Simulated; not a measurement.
Species: Pr3+. Configuration: [Kr] 4d10 4f2 5s2 5p5 5d1 (not the ground configuration). All-electron calculation, scalar-relativistic Kohn-Sham, B86b exchange with PBE correlation, spin-unpolarised, spherical densities, finite nucleus; Fermi nuclear charge, rms radius 4.8919 fm. Program: a radial shooting solver on a logarithmic mesh with Libxc functionals.

Normalised radial functions P(r) = r R(r), r in bohr:

r,4s,4d,6s
0.00246,0.1765,0.0001,0.0337
0.003334,0.2190,0.0002,0.0418
0.004483,0.2644,0.0004,0.0505
0.006075,0.3108,0.0008,0.0593
0.008234,0.3483,0.0020,0.0665
0.01116,0.3626,0.0044,0.0692
0.01512,0.3326,0.0100,0.0634
0.0205,0.2343,0.0220,0.0445
0.02778,0.0504,0.0467,0.0093
0.03765,-0.2073,0.0951,-0.0400
0.05102,-0.4676,0.1824,-0.0895
0.06915,-0.5850,0.3222,-0.1109
0.09371,-0.3902,0.5090,-0.0718
0.126,0.1315,0.6836,0.0297
0.1708,0.7239,0.7317,0.1400
0.2314,0.8155,0.4871,0.1432
0.3136,0.0821,-0.1049,-0.0173
0.4251,-1.0044,-0.8332,-0.2089
0.5761,-1.5072,-1.2813,-0.1844
0.7807,-1.1256,-1.1870,0.1044
1.058,-0.4764,-0.7322,0.3583
1.434,-0.1106,-0.2996,0.2445
1.944,-0.0125,-0.0757,-0.2106
2.613,-0.0006,-0.0110,-0.6026
3.541,0.0000,-0.0007,-0.6225
4.799,0.0000,0.0000,-0.3402
6.505,0.0000,0.0000,-0.0942
8.815,0.0000,0.0000,-0.0114
11.95,0.0000,0.0000,-0.0005

4s: eigenvalue -321.83 eV, 3 radial nodes at r = 0.0297, 0.118, 0.321 bohr, <r> = 0.621 bohr, 90 % of the charge inside 0.892 bohr. 4d: eigenvalue -143.31 eV, 1 radial node at r = 0.300 bohr, <r> = 0.722 bohr, 90 % of the charge inside 1.08 bohr. 6s (empty): eigenvalue -21.706 eV, 5 radial nodes at r = 0.0296, 0.117, 0.306, 0.711, 1.71 bohr, <r> = 3.29 bohr, 90 % of the charge inside 4.64 bohr.

Run time: the run behind this took 0.13 s (wall time) on one thread of Arm Neoverse V2. The host was shared with other jobs, which can slow a run.
